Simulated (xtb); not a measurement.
xtb input (GFN1-xTB):

```bash
xtb mol.xyz --gfn 1 --sp --chrg 0 --uhf 0
```
mol.xyz:
```
4

Li     1.28259061     0.02236053    -0.00513137
Cl    -0.03105679     1.77987029    -0.00668596
Li    -1.28259061    -0.02236053     0.00513137
Cl     0.03105679    -1.77987029     0.00668596
```

Output:

```
           -------------------------------------------------
          |                Calculation Setup                |
           -------------------------------------------------

           -------------------------------------------------
          |                 G F N 1 - x T B                 |
           -------------------------------------------------

        Reference                      10.1021/acs.jctc.7b00118
      * Hamiltonian:
        H0-scaling (s, p, d)           1.850000    2.250000    2.000000
        zeta-weighting                 0.000000
      * Dispersion:
        s8                             2.400000
        a1                             0.630000
        a2                             5.000000
        s9                             0.000000
      * Repulsion:
        kExp                           1.500000
        rExp                           1.000000
      * Coulomb:
        alpha                          2.000000
        third order                    atomic
        anisotropic                    false
      * Halogen bond correction:
        rad-scale                      1.300000
        damping                        0.440000

          ...................................................
          :                      SETUP                      :
          :.................................................:
          :  # basis functions                  28          :
          :  # atomic orbitals                  26          :
          :  # shells                           10          :
          :  # electrons                        16          :
          :  # halogen bonds                     0          :
          :  max. iterations                   250          :
          :  Hamiltonian                  GFN1-xTB          :
          :  restarted?                      false          :
          :  GBSA solvation                  false          :
          :  PC potential                    false          :
          :  electronic temp.          300.0000000     K    :
          :  accuracy                    1.0000000          :
          :  -> integral cutoff          0.2500000E+02      :
          :  -> integral neglect         0.1000000E-07      :
          :  -> SCF convergence          0.1000000E-05 Eh   :
          :  -> wf. convergence          0.2000000E-04 e    :
          :  Broyden damping             0.4000000          :
          :  net charge                          0          :
          :  unpaired electrons                  0          :
          ...................................................

 iter      E             dE          RMSdq      gap      omega  full diag
   1     -9.3873092 -0.938731E+01  0.480E+00    4.69       0.0  T
   2     -9.3890732 -0.176398E-02  0.283E+00    4.91       1.0  T
   3     -9.3894026 -0.329378E-03  0.329E-01    5.12       1.0  T
   4     -9.3894410 -0.383705E-04  0.241E-02    5.07       2.1  T
   5     -9.3894414 -0.399131E-06  0.208E-03    5.06      24.1  T
   6     -9.3894414 -0.525270E-09  0.629E-05    5.06     794.5  T
   7     -9.3894414 -0.168754E-11  0.618E-08    5.06  100000.0  T

   *** convergence criteria satisfied after 7 iterations ***

         #    Occupation            Energy/Eh            Energy/eV
      -------------------------------------------------------------
         1        2.0000           -0.9012817             -24.5251
         2        2.0000           -0.8984944             -24.4493
         3        2.0000           -0.4888798             -13.3031
         4        2.0000           -0.4886810             -13.2977
         5        2.0000           -0.4827227             -13.1356
         6        2.0000           -0.4817327             -13.1086
         7        2.0000           -0.4678719             -12.7314
         8        2.0000           -0.4630015             -12.5989 (HOMO)
         9                         -0.2768959              -7.5347 (LUMO)
        10                         -0.2498833              -6.7997
        11                         -0.2319012              -6.3104
        12                         -0.0583216              -1.5870
        13                         -0.0383823              -1.0444
       ...                                ...                  ...
        26                          3.3341049              90.7256
      -------------------------------------------------------------
                  HL-Gap            0.1861056 Eh            5.0642 eV
             Fermi-level           -0.3699487 Eh          -10.0668 eV

 SCC (total)                   0 d,  0 h,  0 min,  0.010 sec
 SCC setup                      ...        0 min,  0.000 sec (  1.845%)
 Dispersion                     ...        0 min,  0.000 sec (  0.638%)
 classical contributions        ...        0 min,  0.000 sec (  0.297%)
 integral evaluation            ...        0 min,  0.003 sec ( 31.417%)
 iterations                     ...        0 min,  0.003 sec ( 27.272%)
 molecular gradient             ...        0 min,  0.004 sec ( 35.064%)
 printout                       ...        0 min,  0.000 sec (  3.227%)

         :::::::::::::::::::::::::::::::::::::::::::::::::::::
         ::                     SUMMARY                     ::
         :::::::::::::::::::::::::::::::::::::::::::::::::::::
         :: total energy              -9.377251118878 Eh    ::
         :: gradient norm              0.014172015602 Eh/a0 ::
         :: HOMO-LUMO gap              5.064192410771 eV    ::
         ::.................................................::
         :: SCC energy                -9.389441355662 Eh    ::
         :: -> electrostatic           0.014430644390 Eh    ::
         :: repulsion energy           0.013565793717 Eh    ::
         :: dispersion energy         -0.001375556932 Eh    ::
         :: halogen bond corr.         0.000000000000 Eh    ::
         :: add. restraining           0.000000000000 Eh    ::
         :: total charge              -0.000000000000 e     ::
         :::::::::::::::::::::::::::::::::::::::::::::::::::::

           -------------------------------------------------
          |                Property Printout                |
           -------------------------------------------------

    * Orbital Energies and Occupations

         #    Occupation            Energy/Eh            Energy/eV
      -------------------------------------------------------------
         1        2.0000           -0.9012817             -24.5251
         2        2.0000           -0.8984944             -24.4493
         3        2.0000           -0.4888798             -13.3031
         4        2.0000           -0.4886810             -13.2977
         5        2.0000           -0.4827227             -13.1356
         6        2.0000           -0.4817327             -13.1086
         7        2.0000           -0.4678719             -12.7314
         8        2.0000           -0.4630015             -12.5989 (HOMO)
         9                         -0.2768959              -7.5347 (LUMO)
        10                         -0.2498833              -6.7997
        11                         -0.2319012              -6.3104
        12                         -0.0583216              -1.5870
        13                         -0.0383823              -1.0444
        14                         -0.0368037              -1.0015
        15                         -0.0259134              -0.7051
        16                         -0.0254948              -0.6937
        17                         -0.0243179              -0.6617
        18                         -0.0236849              -0.6445
        19                         -0.0235571              -0.6410
       ...                                ...                  ...
Note: The following floating-point exceptions are signalling: IEEE_DENORMAL
normal termination of xtb
        26                          3.3341049              90.7256
      -------------------------------------------------------------
                  HL-Gap            0.1861056 Eh            5.0642 eV
             Fermi-level           -0.3699487 Eh          -10.0668 eV

  Mulliken/CM5 charges         n(s)   n(p)   n(d)
     1Li    0.44105  0.55642   0.132  0.427  0.000
     2Cl   -0.44105 -0.55642   1.891  5.551 -0.001
     3Li    0.44105  0.55642   0.132  0.427  0.000
     4Cl   -0.44105 -0.55642   1.891  5.551 -0.001

Wiberg/Mayer (AO) data.
largest (>0.10) Wiberg bond orders for each atom

 ---------------------------------------------------------------------------
     #   Z sym  total        # sym  WBO       # sym  WBO       # sym  WBO
 ---------------------------------------------------------------------------
     1   3 Li   1.042 --     2 Cl   0.493     4 Cl   0.493
     2  17 Cl   1.022 --     1 Li   0.493     3 Li   0.493
     3   3 Li   1.042 --     4 Cl   0.493     2 Cl   0.493
     4  17 Cl   1.022 --     3 Li   0.493     1 Li   0.493
 ---------------------------------------------------------------------------

Topologies differ in total number of bonds
Writing topology from bond orders to xtbtopo.mol

 dipole moment from electron density (au)
     X       Y       Z
  -0.0000   0.0000   0.0000  total (Debye):    0.000

           -------------------------------------------------
          | TOTAL ENERGY               -9.377251118878 Eh   |
          | GRADIENT NORM               0.014172015602 Eh/α |
          | HOMO-LUMO GAP               5.064192410771 eV   |
           -------------------------------------------------

------------------------------------------------------------------------
------------------------------------------------------------------------
 total:
 SCF:
```
